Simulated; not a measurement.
Input (PBE0/def2-TZVP):

Input:
```yaml
crystal:
  periodic: [false, false, false]
  atoms:
    - {symbol: K, position_ang: [-0.00000000, -0.00000000, -1.27568738]}
    - {symbol: Cl, position_ang: [0.00000000, 0.00000000, 1.42576825]}
basis:
  gaussian:
    orbitals: def2-TZVP
hamiltonian:
  xc: {name: PBE0}
relax: {f_tol: 0.003, max_steps: 100}
```

End of the output:

```
integrals: 0.02 GiB planned
622 factors; their error is unknown
mean field: 0.17 GiB planned
mean field evaluation 1: about -28839.2902 eV, gradient 2.4e1 eV
mean field evaluation 2: about -28838.3535 eV, gradient 3.2e1 eV
mean field evaluation 4: about -28840.9771 eV, gradient 8.3e-1 eV
mean field evaluation 8: about -28841.1052 eV, gradient 7.5e-3 eV
mean field -28841.10522584 eV, -1059.8910678462 hartree, gradient 2.6e-5 eV, S^2 0.000000; 0 other end points of the search recorded, 0 dependent functions left out
the calculation of the forces begins
reference -28841.10528467 eV, -1059.8910700082 hartree; 18, 18 occupied and 52, 52 virtual orbitals, 622 factors
relax step   1: F+E_penalty+E_count = -28841.10522584 eV  Δ(F+E_penalty+E_count) = +0.000e0 eV  max|allowed force component| = 8.584e-2 eV/Å  Δτ_max = 0.0000 Å  (24 SCF iters, accepted)
these checks for a lower state are left out or cut short: starts, cluster_reference, orbital_swaps, neighbouring_geometries, increment
integrals: 0.02 GiB planned
622 factors; their error is unknown
mean field: 0.17 GiB planned
mean field evaluation 16: about -28840.9796 eV, gradient 2.3e-4 eV
mean field -28841.10591235 eV, -1059.8910930751 hartree, gradient 5.8e-6 eV, S^2 0.000000; 0 other end points of the search recorded, 0 dependent functions left out
the calculation of the forces begins
reference -28841.10597091 eV, -1059.8910952273 hartree; 18, 18 occupied and 52, 52 virtual orbitals, 622 factors
relax step   2: F+E_penalty+E_count = -28841.10591235 eV  Δ(F+E_penalty+E_count) = -6.865e-4 eV  max|allowed force component| = 2.302e-2 eV/Å  Δτ_max = 0.0063 Å  (28 SCF iters, accepted)
these checks for a lower state are left out or cut short: starts, cluster_reference, orbital_swaps, neighbouring_geometries, increment
integrals: 0.02 GiB planned
622 factors; their error is unknown
mean field: 0.17 GiB planned
mean field -28841.10596382 eV, -1059.8910949665 hartree, gradient 4.6e-5 eV, S^2 0.000000; 0 other end points of the search recorded, 0 dependent functions left out
the calculation of the forces begins
reference -28841.10602228 eV, -1059.8910971150 hartree; 18, 18 occupied and 52, 52 virtual orbitals, 622 factors
relax step   3: F+E_penalty+E_count = -28841.10596382 eV  Δ(F+E_penalty+E_count) = -5.147e-5 eV  max|allowed force component| = 7.253e-4 eV/Å  Δτ_max = 0.0023 Å  (19 SCF iters, accepted)
integrals: 0.02 GiB planned
622 factors; their error is unknown
mean field: 0.17 GiB planned
mean field evaluation 32: about -28840.9752 eV, gradient 1.4e0 eV
mean field -28841.10596382 eV, -1059.8910949665 hartree, gradient 4.6e-5 eV, S^2 0.000000; 1 other end points of the search recorded, 0 dependent functions left out
the calculation of the forces begins
reference -28841.10602228 eV, -1059.8910971150 hartree; 18, 18 occupied and 52, 52 virtual orbitals, 622 factors
Total energy: -28841.10602228 eV, -1059.8910971150 hartree
Atom 0 at     0.000000     0.000000    -1.267107 Å, force    -0.000000     0.000000    -0.000725 eV/Å
Atom 1 at    -0.000000    -0.000000     1.417188 Å, force     0.000000    -0.000000     0.000725 eV/Å
Dipole moment:     0.000000    -0.000000    -2.119489 e Å
```
